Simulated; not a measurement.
F (SMILES [F-]), charge -1, singlet (a gas-phase anion, which may not be bound at this level).

The program was given this input:
Input:
```yaml
crystal:
  periodic: [false, false, false]
  atoms:
    - {symbol: F, position_ang: [0.00000000, 0.00000000, 0.00000000]}
basis:
  gaussian:
    orbitals: def2-SVP
hamiltonian:
  xc: b3lyp5
total_charge: -1
accuracy: high
```

Q: What is the computed total energy (B3LYP5/def2-SVP)?

A: -99.6511 Eh

Q: Predict the number of basis functions from B3LYP5/def2-SVP.

A: 14

A gas-phase anion may not be bound at this level; its values then depend on the basis.
